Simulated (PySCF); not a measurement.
This PySCF input asks for the NMR shieldings of `InChI=1S/C6H13GeO/c1-6(2,8)5-3-4-7-5/h5H,3-4,7H2,1-2H3/q-1/t5-/m0/s1`; the geometry comes from GFN2-xTB.

```python
import basis_set_exchange as bse
import numpy as np
from pyscf import gto, dft
from pyscf.prop import nmr

atoms = """
C    -1.462912   -0.812347    1.112147
C    -1.258308   -0.442812   -0.386510
C    -2.161884    0.801760   -0.660604
O    -1.414882   -1.443518   -1.237966
C     0.203676   -0.010272   -0.638111
C     1.335478   -0.981444   -0.321029
C     2.539012   -0.057664   -0.107058
Ge    1.323366    1.436250    0.419118
H    -0.944962   -1.741218    1.337828
H    -1.085690   -0.016576    1.755127
H    -2.523556   -0.962695    1.307290
H    -3.206347    0.542237   -0.497290
H    -2.044004    1.117784   -1.695445
H    -1.885049    1.624055    0.000967
H     0.281764    0.301460   -1.682609
H     1.113551   -1.512692    0.604635
H     1.470743   -1.727294   -1.106691
H     3.043187    0.134191   -1.057542
H     3.284472   -0.473111    0.575755
H     1.295643    1.402121    1.971870
H     2.087782    2.838728    0.305647
"""
names = dict.fromkeys(["C", "O", "Ge", "H"], "pcSseg-1")
basis = {el: gto.basis.parse(bse.get_basis(n, elements=[el], fmt="nwchem")) for el, n in names.items()}
mol = gto.M(atom=atoms, basis=basis, charge=-1, verbose=0)
mf = dft.RKS(mol, xc="PBE0")
mf.grids.level = 2
mf.grids.alignment = dft.numint.BLKSIZE   # the property module wants whole blocks of grid points
mf.conv_tol = 1e-9
mf.kernel()

calc = nmr.RKS(mf)   # GIAO
C = mf.mo_coeff
Co = C[:, mf.mo_occ > 0]
resp = mf.gen_response(singlet=True, hermi=2)
def vind(x):   # induced exchange potential for any number of trial vectors
    d = np.einsum("pi,xij,qj->xpq", C, 2 * x.reshape(-1, C.shape[1], Co.shape[1]), Co, optimize=True)
    return np.einsum("xpq,pi,qj->xij", resp(d - d.transpose(0, 2, 1)), C, Co, optimize=True).ravel()
mo1, _ = nmr.rhf.solve_mo1(calc, with_cphf=vind)
sigma = calc.kernel(mo1)
for i, s in enumerate(sigma):   # ppm
    print("%2d %-2s %9.2f" % (i, mol.atom_pure_symbol(i), np.trace(s) / 3))
```

Question: What does it print?

Answer: 
```
 0 C     155.82
 1 C     106.76
 2 C     149.81
 3 O     179.67
 4 C     105.29
 5 C     157.92
 6 C     177.87
 7 Ge   1560.74
 8 H      30.72
 9 H      30.10
10 H      31.09
11 H      31.20
12 H      31.25
13 H      30.20
14 H      28.18
15 H      29.50
16 H      29.17
17 H      31.04
18 H      30.95
19 H      27.78
20 H      26.73
```

These numbers come from an equivalent density-fitted implementation of the same equations, which agrees with the script to about 0.01 ppm for H and up to a few tenths of a ppm for heavy atoms, so last digits may differ.

Relativistic effects, spin–orbit coupling among them, are left out; they matter for Ge and for the light atoms bonded to it.

Size and cost of the density-fitted run: 225 basis functions, 2.6 min wall time on 1 thread of an AMD EPYC, shared host; peak memory 1.1 GiB.
